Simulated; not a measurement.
`N[SiH2][Ga]([F])[SiH3]` + CH₄ → `[CH3][Ga]([F])[SiH3]` + `N[SiH3]`  (formal exchange of groups at a Ga–Si bond)

Program: an electronic-structure code. Geometries: PBE0-D4/def2-TZVP. ΔE: electronic, gas phase. CBS: MP2 limit from def2 TZ/QZ plus the TZ coupled-cluster correction, frozen cores. This one scheme is used for every species. DFT in def2-TZVPP. For Ga outer-core shells are correlated without core-valence functions, which leaves a few kJ/mol of doubt a bond. Scalar relativity is left out up to krypton. Each species was taken in one conformer, which may not be the lowest.

```
         level  ΔE (kJ/mol)
     r2SCAN-D4         24.5
       PBE0-D4         27.7
MP2/def2-QZVPP          9.4
CCSD/CBS(def2)         14.4
```

**Question.** What does CCSD(T)/CBS give? (Estimate.)

**Answer.** The calculation gave: +15.7 kJ/mol. The listed levels differ from it by 8.8, 12.0, -6.3, -1.3 kJ/mol.

Largest T1 diagnostic among the species: 0.014.

From PBE to PBE0 (25 % exact exchange), in def2-TZVPP and without D4, ΔE moves by −5.7 kJ/mol. The D4 term adds +3.6 kJ/mol with B3LYP and +2.3 kJ/mol with PBE0; it sums over pairs of atoms, weighted by their polarisabilities, and B3LYP, whose exchange is more repulsive, gets the larger term.

B3LYP here is the variant with VWN-RPA as its local correlation; programs differ in this.

CCSD(T)/CBS has its own doubt, a few kJ/mol and more with outer-core shells, so smaller differences from it don't rank the levels.

Wall times of runs on species here (5 to 12 atoms): PBE0-D4/def2-TZVPP single point (4 runs), 0.25 to 9 s each on 2 to 4 threads, plus one NVIDIA H100 GPU for one of the runs; CCSD(T)/def2-QZVPP single point (2 runs), 4.8 to 49 s each on 2 to 4 threads. They ran on AMD EPYC 7R13 or Arm Neoverse V2 (where recorded). Some hosts and some GPUs were shared, so the times are rough. The program was a development build.
